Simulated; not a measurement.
Reaction (ligand exchange at the Si–C bond): `O[SiH2]/C=C\[SiH2]O` + `[SiH3][SeH]` → `O[SiH2][Se][SiH3]` + `C=C[SiH2]O`

Calculated with an electronic-structure code (gas phase, PBE0-D4/def2-TZVP geometries, no zero-point term in ΔE). CCSD(T)/CBS adds triple-zeta CCSD(T) − MP2 to the extrapolated MP2 energy (def2 sets, frozen cores). DFT in def2-TZVPP. B3LYP here is the variant with VWN-RPA as its local correlation; programs differ in this. For Se outer-core shells are correlated without core-valence functions, which leaves a few kJ/mol of doubt a bond. Scalar relativity is left out up to krypton. One conformer a species, not always the lowest.

```
             level  ΔE (kJ/mol)
           PBE0-D4        -66.5
           ωB97M-V        -64.8
             B3LYP        -63.6
     HF/def2-TZVPP        -74.3
    MP2/def2-TZVPP        -69.2
SCS-MP2/def2-TZVPP        -67.5
      HF/CBS(def2)        -74.5
     MP2/CBS(def2)        -74.7
```

(1) What does CCSD(T)/CBS give? (Best estimate.)

Largest T1 diagnostic among the species: 0.012.

Answers

(1) The calculation gave: -68.6 kJ/mol. The listed levels differ from it by 2.1, 3.8, 5.0, -5.7, -0.6, 1.1, -5.9, -6.1 kJ/mol.

From PBE to PBE0 (25 % exact exchange), in def2-TZVPP and without D4, ΔE moves by −3.4 kJ/mol. The D4 term adds +3.6 kJ/mol with B3LYP and +2.2 kJ/mol with PBE0; it sums over pairs of atoms, weighted by their polarisabilities, and B3LYP, whose exchange is more repulsive, gets the larger term. In def2-TZVPP, CCSD(T) changes the Hartree–Fock value by +11.2 kJ/mol (the triples alone add +1.4 kJ/mol) and MP2 changes it by +5.1 kJ/mol.

CCSD(T)/CBS has its own doubt, a few kJ/mol and more with outer-core shells, so smaller differences from it don't rank the levels.

Wall-clock times of runs on species here (6 to 14 atoms): PBE0-D4/def2-TZVPP single point (4 runs), 1.4 to 51 s each on 2 to 4 threads, plus one NVIDIA H100 GPU for one of the runs; PBE0-D4/def2-TZVP vibrational analysis (2 runs), 33 s to 4 min each on 2 threads. They ran on AMD EPYC 7R13 or Intel Xeon at 2.6 GHz (where recorded). Some hosts and some GPUs were shared, so the times are rough. The program was a development build.
